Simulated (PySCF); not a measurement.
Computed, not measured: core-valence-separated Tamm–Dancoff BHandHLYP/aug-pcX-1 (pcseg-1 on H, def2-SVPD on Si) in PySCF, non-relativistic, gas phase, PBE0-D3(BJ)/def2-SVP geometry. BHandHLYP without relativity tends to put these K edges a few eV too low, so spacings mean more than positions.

Main lines of an unknown, eV (oscillator strength): C K: 285.1 (0.005), 285.4 (0.010), 285.8 (0.028), 285.9 (0.031), 286.0 (0.025); O K: 531.9 (0.018), 533.5 (0.019), 533.8 (0.006), 534.0 (0.018), 534.1 (0.006). Listed: the first five lines at most of each edge with a tenth or more of its strongest line's intensity; roots within 0.03 eV on the same or equivalent atoms are summed. Only the lowest roots were sought, and the top ones are left out.

Question: Which candidate gives them?
A. `CO[SiH](C)OC`
B. `CCO[Si@@H](C)O`

Answer: B. 

- `CCO[Si@@H](C)O`: C K: 285.1 (0.005), 285.4 (0.010), 285.8 (0.028), 285.9 (0.031), 286.0 (0.025); O K: 531.9 (0.018), 533.5 (0.019), 533.8 (0.006), 534.0 (0.018), 534.1 (0.006). First C line listed at 285.1 eV, hole on the Si-methyl carbon; first O line listed at 531.9 eV, hole on the silanol oxygen.
- `CO[SiH](C)OC`: C K: 285.9 (0.062), 286.8 (0.047), 287.1 (0.013), 287.2 (0.024), 287.5 (0.012); O K: 533.2 (0.012), 533.6 (0.008), 533.7 (0.011), 533.8 (0.010), 534.0 (0.011). First C line listed at 285.9 eV, hole on the Si-methyl carbon; first O line listed at 533.2 eV, hole on the silyl ether oxygen.

One conformer each; other structures than these candidates weren't tested.

Shape of the structure used: `[CH3:1][CH2:2][O:3][Si@@H:4]([CH3:5])[OH:6]`: C1–C2–O3–Si4 173°, C2–O3–Si4–C5 73°, H–O6–Si4–O3 52°.

Cost: of two timed runs behind this (inputs of 16 atoms), the shorter needed 22 s of wall time and the longer 36 s, on one thread (processor not recorded).
